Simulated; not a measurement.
Harmonic frequencies (cm⁻¹) at PBE0-D4/def2-TZVP from the program: 43, 236, 399, 419, 426, 481, 869, 916, 968, 1024, 1033, 1103, 1146, 1218, 1229, 1347, 1412, 1456, 1494, 1502, 2572, 2587, 2672, 2686, 3059, 3127, 3152.

Q: Which molecule is it?
A. `CBBN`
B. `[GeH3][NH][GeH3]`
C. `BCBN`
D. `BN(B)C`

A: D.

Wall times of runs on species here: PBE0-D4/def2-TZVP vibrational analysis (4 runs), 94 s to 2.4 min each. They ran on 2 to 4 threads of various AMD EPYC and Arm Neoverse processors (where recorded). Some shared hosts; development build.
